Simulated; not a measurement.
Reaction (cleavage of the Si–B bond): `CB[SiH3]` + `O[CH2][AlH][Cl]` → `[SiH3]O[CH2][AlH][Cl]` + `BC`

Computed with an electronic-structure code on PBE0-D4/def2-TZVP structures; ΔE is electronic, products minus reactants. CCSD(T)/CBS adds triple-zeta CCSD(T) − MP2 to the extrapolated MP2 energy (def2 sets, frozen cores). This one scheme is used for every species. DFT in def2-TZVPP. B3LYP here is the variant with VWN-RPA as its local correlation; programs differ in this. Each species was taken in one conformer, which may not be the lowest.

```
          level  ΔE (kJ/mol)
         PBE-D4        -94.2
        ωB97X-V       -112.0
         B2PLYP       -114.6
           PBE0        -98.0
          B3LYP       -105.9
  HF/def2-TZVPP       -122.8
CCSD/def2-TZVPP       -114.9
   HF/CBS(def2)       -124.7
```

Task: What does CCSD(T)/CBS give? (Estimate.)

Result: Computed: -114.7 kJ/mol. The listed levels differ from it by 20.5, 2.7, 0.1, 16.7, 8.8, -8.1, -0.2, -10.0 kJ/mol.

Largest T1 diagnostic among the species: 0.012.

The D4 term adds −5.6 kJ/mol with B3LYP and −3.1 kJ/mol with PBE0; it sums over pairs of atoms, weighted by their polarisabilities, and B3LYP, whose exchange is more repulsive, gets the larger term. From PBE to PBE0 (25 % exact exchange), in def2-TZVPP and without D4, ΔE moves by −7.3 kJ/mol.

CCSD(T)/CBS has its own doubt, a few kJ/mol and more with outer-core shells, so smaller differences from it don't rank the levels.

Wall-clock times of runs on species here (7 to 11 atoms): PBE-D4/def2-TZVPP single point (4 runs), 1.5 to 2.7 s each on 2 to 4 threads; PBE0-D4/def2-TZVP vibrational analysis (3 runs), 38 s to 1.8 min each on 2 threads. They ran on Arm Neoverse V2 or Intel Xeon at 2.6 GHz (where recorded). Some hosts were shared, so the times are rough. The program was a development build.
